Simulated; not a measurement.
PBE-D3(BJ) against CCSD(T) for [YH2]+, multiplicity 1. Each level is taken at its own relaxed geometries (where no basis is named, def2-TZVP with def2 ECPs; no orbitals frozen; DFT functionals carry a dispersion term only where D3 is named).

The structure compared is the lowest at CCSD(T) among those that both levels reach and that pass the checks made (modes over 15 cm⁻¹, clear bonding, no singlet with degenerate open orbitals and, where defined, T1 under 0.022 for singlets or 0.03 for open shells and <S²> within 0.1 of the pure value). Its geometry at CCSD(T):

```xyz
3

Y      0.0000     0.0000    -0.7543
H      1.5279     0.0000     0.3771
H     -1.5279     0.0000     0.3771
```
Charge +1, spin multiplicity 1.

```json
[
 {"quantity": "mean Y–H bond (Å)", "HF": "1.914", "PBE-D3(BJ)": "(withheld)", "PBE0-D3(BJ)": "1.882", "MP2": "1.893", "CCSD(T)": "1.901"},
 {"quantity": "highest mode (cm⁻¹)", "HF": "1702", "PBE-D3(BJ)": "(withheld)", "PBE0-D3(BJ)": "1691", "MP2": "1723", "CCSD(T)": "1682"},
 {"quantity": "harmonic zero-point energy (kcal/mol)", "HF": "5.57", "PBE-D3(BJ)": "(withheld)", "PBE0-D3(BJ)": "5.52", "MP2": "5.64", "CCSD(T)": "5.50"}
]
```

### Question
Estimate the withheld PBE-D3(BJ) values from the levels shown.

### Answer

- mean Y–H bond (Å), PBE-D3(BJ): 1.889
- highest mode (cm⁻¹), PBE-D3(BJ): 1649
- harmonic zero-point energy (kcal/mol), PBE-D3(BJ): 5.38

PBE-D3(BJ) − CCSD(T): mean Y–H bond (Å) -0.012; highest mode (cm⁻¹) -33; harmonic zero-point energy (kcal/mol) -0.12.

The ab initio and DFT runs are restricted. Only some starts were tried; other isomers or loose complexes may lie lower. Modes are matched by rank, not by symmetry. 

CCSD(T) is a level with limits of its own, so these are differences from it and not errors. Differences are taken before rounding.
Like structures have the same bonds, angles within 12° and torsions within 30°; open shells and d-metal species must also agree within 0.045 Å and 12 % in the top mode, and such a diatomic may not be both longer by over 0.015 Å and stiffer by over 3 % at one level, to screen out the grossest mismatches of electronic state.
CCSD(T): Frozen orbitals beyond the core potentials: 0.
Bonds are judged by distance (1.2 times the sum of covalent radii, 1.32 for bridging hydrogen, 1.5 where pieces are held stiffly; atoms across a flat four-ring of two O, N, S or halogen bridges, and doubly bridged s-block atoms, are not joined).
